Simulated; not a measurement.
Values are calculated unless marked as measured or tabulated.
Question: Species: Ra V. Configuration: [Hg] 6p4 (the NIST ground configuration). Level of theory: Dirac Kohn-Sham, LDA (Slater exchange, Perdew-Wang correlation), spin-unpolarised, spherical densities, point nucleus; open shells fill j = l - 1/2 first (a radial shooting solver on a logarithmic mesh with Libxc functionals). Some entries of the table are withheld. Estimate them.

orbital,occ.,eigenvalue (Ry),r(max) (bohr)
1s1/2,2,-7642.566,0.008776
2s1/2,2,-1405.388,0.05189
2p1/2,2,-1353.397,0.03743
2p3/2,4,-1127.498,0.04587
3s1/2,2,-350.5623,0.1462
3p1/2,2,-326.9682,0.1357
3p3/2,4,-275.5531,0.1526
3d3/2,4,-237.5446,0.1177
3d5/2,6,-226.8798,0.1222
4s1/2,2,-87.98240,0.3265
4p1/2,2,-77.51682,(1)
4p3/2,4,-64.40698,(2)
4d3/2,4,-47.55143,0.3451
4d5/2,6,-45.11686,0.3549
4f5/2,6,-23.02846,0.3055
4f7/2,8,-22.42296,0.3099
5s1/2,2,-20.46204,0.6889
5p1/2,2,-16.55997,0.7131
5p3/2,4,-13.65738,0.7863
5d3/2,4,-7.99874,0.8671
5d5/2,6,-7.58500,0.8925
6s1/2,2,(3),1.499
6p1/2,2,-4.03079,1.645
6p3/2,2,-3.53307,1.825

Answer: 
(1) 4p1/2 r(max) (bohr): 0.3229
(2) 4p3/2 r(max) (bohr): 0.3564
(3) 6s1/2 eigenvalue (Ry): -5.13089

Timing: the calculation behind this took 0.24 s (wall time) on one thread (processor not recorded).
